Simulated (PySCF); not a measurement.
**Dipole moment and polarisability of 3,5-difluoropyridine**

3,5-difluoropyridine, C5H3F2N.
Structure used (GFN2-xTB), in Å, numbered top down from 1:
```xyz
11
C5H3F2N angstrom
F      2.3727    1.0488    0.0300
C      1.1834    0.4293    0.0216
C      1.1179   -0.9527    0.1391
N     -0.0328   -1.5982    0.1360
C     -1.1559   -0.9160    0.0179
C     -1.1636    0.4672   -0.1045
F     -2.3258    1.1254   -0.2235
C      0.0251    1.1779   -0.1042
H      2.0134   -1.5487    0.2376
H     -2.0757   -1.4824    0.0207
H      0.0468    2.2521   -0.1966
```

Level: CAM-B3LYP/def2-SVPD (PySCF), static field, nuclei fixed, core orbitals frozen in the response. The polarisability tensor in these axes (au):

```
x   78.29  0.01  2.11
y    0.01 69.98 -2.82
z    2.11 -2.82 38.20
```

Problem. Diagonalise the tensor; give its mean and Δα, where Δα² is half the sum of the squared differences of the eigenvalues.

Solution. Principal values 37.84, 70.23 and 78.40 au; mean 62.16 au = 9.21 Å³ = 10.25 × 10⁻⁴⁰ C²·m²/J; Δα = 37.15 au (60 % of the mean).

Problem. What is the dipole moment, and where does it point?

Solution. (0.02, 0.77, -0.07) D, 0.77 D in size, pointing from the negative to the positive side. Measured along this direction, the outermost atoms are N4, H9 and H10 at the negative end and H11 at the positive end.

Problem. In a dilute gas of rigid molecules at 273 K, how does the orientational term μ²/3kT compare with the electronic polarisability?

Solution. In Gaussian units μ²/3kT = 5.28 Å³ against 9.21 Å³, a ratio of 0.57; the Debye molar polarisation (4π/3)N_A(α + μ²/3kT) is 36.5 cm³/mol, leaving out the vibrational part.

Problem. Molar refractivity from α?

Solution. Lorentz–Lorenz: R = (4π/3)N_A α = 2.5225 cm³/(mol·Å³) × 9.21 Å³ = 23.2 cm³/mol, in the limit of long wavelengths.

Problem. Along which axes do the principal values lie, and how far do the nuclei extend along each?

Solution. Largest value along (1.00, -0.02, 0.05), where the nuclei span 4.71 Å; middle along (0.02, 1.00, -0.09), 3.87 Å; least along (-0.05, 0.09, 0.99), 0.00 Å. The response follows the extents in order.

Isolated species at its GFN2-xTB geometry, gas phase.

The TDDFT CAM-B3LYP/def2-SVPD run behind this (11 atoms in its input) took 29 s (wall time) on one thread (processor not recorded).
